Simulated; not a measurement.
Reactions of C$_{2}$H$_{7}$BrO$_{2}$Si, SMILES `CO[Si](C)(O)Br`.

Program: an electronic-structure code. Geometries: PBE0-D4/def2-TZVP. ΔE: electronic, gas phase. CBS: MP2 limit from def2 TZ/QZ plus the TZ coupled-cluster correction, frozen cores. Double bonds are as drawn, so ΔE can hold a change between cis and trans. def2 core potentials past Kr. For Br, Ge, Sn, Ta outer-core shells are correlated without core-valence functions, which leaves a few kJ/mol of doubt a bond. Scalar relativity is left out up to krypton. Each species was taken in one conformer, which may not be the lowest.

(1) Order these by ΔE at CCSD(T)/CBS, lowest first. (An estimate is asked.)
A. `CO[Si](C)(O)Br` + `[NH2][Sn][F]` → `CO[Si](C)(O)F` + `[NH2][Sn][Br]`
B. `CO[Si](C)(O)Br` + `CC(C)C(=O)CC(=O)C(C)(C)C` → `CC(C)(C)C(=O)CC(=O)C(C)(C)C` + `CO[SiH](O)Br`
C. `CO[Si](C)(O)Br` + `O/C=C\F` → `CO/C=C/F` + `CO[SiH](O)Br`
D. `CO[Si](C)(O)Br` + `CB[SiH2]C` → `CB[SiH2]CC` + `C[Si](O)(O)Br`
E. `CO[Si](C)(O)Br` + `[NH]=[Ta]([NH2])([NH2])[NH2]` → `C[N]=[Ta]([NH2])([NH2])[NH2]` + `C[Si](O)(O)Br`
F. `CO[Si](C)(O)Br` + `S[CH2][GeH2][Cl]` → `CO[Si](O)(Cl)Br` + `[CH3][GeH2][CH2]S`

Largest T1 diagnostic: 0.018, for `[NH]=[Ta]([NH2])([NH2])[NH2]`.

Results:

(1) A (-1.00 eV), D (-0.46 eV), E (-0.37 eV), F (+0.01 eV), B (+0.59 eV), C (+1.16 eV).

Wall-clock times of runs on species here: PBE0-D4/def2-TZVP vibrational analysis (6 runs), 23 s to 2.3 min each. They ran on 2 to 4 threads of AMD EPYC 7R13 or Arm Neoverse V1 (where recorded), plus one NVIDIA H100 GPU for 2 of the runs. Some shared hosts and GPUs; development build.
